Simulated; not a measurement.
The numbers below are computed, except where a source is named.
Ca6+, 14 electrons, occupied as [Ne] 3s2 3p2.

Level of theory: non-relativistic Kohn-Sham, TPSS, spin-polarised, spherical densities, point nucleus; open shells are filled with parallel spins first; meta-GGA in the generalised Kohn-Sham scheme (a radial shooting solver on a logarithmic mesh with Libxc functionals).

Energy parts (hartree):
total: -665.52958
kinetic: 665.02554
electron-nucleus: -1521.43294
Hartree: 223.95950
exchange-correlation: -33.08169

Orbitals (lengths in bohr, moments of r in powers of bohr):
| orbital | occ. | eigenvalue (hartree) | <1/r> |
|---|---|---|---|
| 1s up | 1 | -148.8872 | 19.55 |
| 1s down | 1 | -148.8566 | 19.55 |
| 2s up | 1 | -19.10115 | 4.031 |
| 2s down | 1 | -19.07789 | 4.030 |
| 2p up | 3 | -16.28134 | 3.956 |
| 2p down | 3 | -16.24484 | 3.955 |
| 3s up | 1 | -5.09288 | 1.338 |
| 3s down | 1 | -4.90258 | 1.331 |
| 3p up | 2 | -4.32704 | 1.258 |
| 3p down | 0 | -4.14730 | 1.248 |

The highest occupied level is 3p up at -117.74 eV. Summed over all electrons, <r^2> = 6.329 bohr^2, which gives a Langevin (diamagnetic) susceptibility term of -5.01 x 10^-6 cm^3/mol. For comparison, the ionisation energy in NIST's Atomic Spectra Database is 127.2 eV (semi-empirical). In exact Kohn-Sham theory the highest level is minus the ionisation energy, but local and semilocal functionals leave it too shallow, through self-interaction and a potential that decays too fast; potentials with the right tail come closer. The density falls to 0.001 e/bohr^3 at r = 2.38 bohr. The electron density at the nucleus is 5340 e/bohr^3. Virial ratio -V/T = 2.00076.

Run time: the calculation behind this took 0.11 s of wall time on one thread (processor not recorded).
